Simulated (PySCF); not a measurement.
Coordinates in bohr (charge 0 multiplicity 1):
```
Ac   -0.0004    0.4082   -0.4460
O     0.0020   -2.0910   -3.1968
Cl    0.0015   -1.6245    4.3341
```

Computed with B3LYP/[Ac Stuttgart RSC 1997 with ECP60, O def2-SVP, Cl def2-SVP], scalar-relativistic core potentials, density fitting, no spin–orbit coupling, PySCF.

This geometry of AcOCl is a stationary point at this level.

Q: What is the point group?

A: Cs.

Q: Is it a minimum?

A: Yes: all harmonic wavenumbers are real.

Q: What are the dipole moment and the gap between the highest occupied and lowest empty levels?

A: 8.06 D and 3.69 eV.

Q: Give the atomic charges and bond orders.

A: 
| atom | Mulliken | Löwdin | polar tensor | Mayer order to Ac1 |
| --- | --- | --- | --- | --- |
| Ac1 | 0.74 | 0.24 | 1.79 | – |
| O2 | -0.42 | -0.28 | -1.07 | 2.38 |
| Cl3 | -0.32 | 0.03 | -0.73 | 1.21 |

Q: Give the ideal-gas entropy at 298.15 K and 1 bar by parts.

A: translation 179.0, rotation 110.9, vibration 21.0, spin 0.0; total 311.0 J/(mol K).

Stability towards spin polarisation was not tested. This need not be the most stable arrangement of these atoms. Spin–orbit coupling, left out here, can matter for elements this heavy.

Run time: the PySCF run behind this (3 atoms in its input) needed 59 s (wall time) on 4 threads (processor not recorded).
